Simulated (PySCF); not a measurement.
C4F6. Atoms are numbered in the order given.

```xyz
10

F     -1.3375     2.1969     0.0000
C     -0.0683     1.8682     0.0000
F      0.7221     2.9162     0.0000
C      0.4005     0.6076     0.0000
F      1.7294     0.4367     0.0000
C     -0.4005    -0.6076     0.0000
F     -1.7294    -0.4367     0.0000
C      0.0683    -1.8682     0.0000
F      1.3375    -2.1969     0.0000
F     -0.7221    -2.9162     0.0000
```

The structure is a stationary point at B3LYP-D3(BJ)/def2-SVP. One conformer was computed; it need not be the lowest.

Method: ωB97X/def2-SVP in PySCF.

ESP charges are fitted to the potential on shells at 1.4 to 2.0 van der Waals radii. Atomic charges (e):

```csv
atom,IAO,meta-Löwdin,Löwdin,ESP fit
F1,-0.22,-0.21,[?],-0.13
C2,0.53,0.49,[?],0.41
F3,-0.22,-0.21,[?],-0.13
C4,0.16,0.17,[?],-0.03
F5,-0.25,-0.24,[?],-0.12
C6,0.16,0.17,[?],-0.03
F7,-0.25,-0.24,[?],-0.12
C8,0.53,0.49,[?],0.41
F9,-0.22,-0.21,[?],-0.13
F10,-0.22,-0.21,[?],-0.13
```

What belongs in the gaps? (An estimate is asked for; the answer gives what the named calculation found.)


- F1, Löwdin: -0.01
- C2, Löwdin: 0.10
- F3, Löwdin: -0.01
- C4, Löwdin: -0.03
- F5, Löwdin: -0.05
- C6, Löwdin: -0.03
- F7, Löwdin: -0.05
- C8, Löwdin: 0.10
- F9, Löwdin: -0.01
- F10, Löwdin: -0.01

Computed Mayer and Wiberg (Löwdin basis) orders of the bonds:
| bond | Mayer | Wiberg |
|---|---|---|
| F1–C2 | 1.18 | 1.37 |
| C2–F3 | 1.17 | 1.36 |
| C2–C4 | 1.67 | 1.72 |
| C4–F5 | 1.11 | 1.26 |
| C4–C6 | 0.94 | 1.09 |
| C6–F7 | 1.11 | 1.26 |
| C6–C8 | 1.67 | 1.72 |
| C8–F9 | 1.18 | 1.37 |
| C8–F10 | 1.17 | 1.36 |
